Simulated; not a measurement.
Reactions of CH₉GeNSi, SMILES `[CH3][GeH]([NH2])[SiH3]`.

Isolated molecules relaxed with PBE0-D4/def2-TZVP; ΔE leaves out vibrations. CCSD(T)/CBS is the MP2 limit (def2-TZVPP, def2-QZVPP) plus CCSD(T) − MP2 in def2-TZVPP, frozen cores. This one scheme is used for every species. For Ge outer-core shells are correlated without core-valence functions, which leaves a few kJ/mol of doubt a bond. Scalar relativity is left out up to krypton. Each species was taken in one conformer, which may not be the lowest.

Order these by ΔE at CCSD(T)/CBS, lowest first. (Estimate.)
A. `[CH3][GeH]([NH2])[SiH3]` + H–F → `[NH2][GeH]([F])[SiH3]` + CH₄
B. `[CH3][GeH]([NH2])[SiH3]` + BH₃ → `[BH2][GeH]([CH3])[NH2]` + SiH₄
C. `[CH3][GeH]([NH2])[SiH3]` + CH₃OH → `C[O][GeH]([CH3])[SiH3]` + NH₃
D. `[CH3][GeH]([NH2])[SiH3]` → `[NH2][GeH2][CH2][SiH3]`
E. `[CH3][GeH]([NH2])[SiH3]` + NH₃ → `[CH3][GeH]([NH2])[NH2]` + SiH₄
F. `[CH3][GeH]([NH2])[SiH3]` + H–F → `[CH3][GeH]([NH2])[F]` + SiH₄
G. `[CH3][GeH]([NH2])[SiH3]` + H₂S → `[CH3][GeH]([SiH3])[SH]` + NH₃

A (-88.7 kJ/mol), F (-73.5 kJ/mol), G (-53.5 kJ/mol), C (-30.4 kJ/mol), E (-3.6 kJ/mol), D (+9.2 kJ/mol), B (+22.5 kJ/mol).

Largest T1 diagnostic: 0.012, for `[NH2][GeH]([F])[SiH3]`.

Wall-clock times of runs on species here: MP2/def2-QZVPP single point (8 runs), 9.5 to 46 s each. They ran on 2 to 4 threads of various AMD EPYC, Arm Neoverse and Intel Xeon processors (where recorded), plus one NVIDIA H100 GPU for one of the runs. Some shared hosts and GPUs; development build.
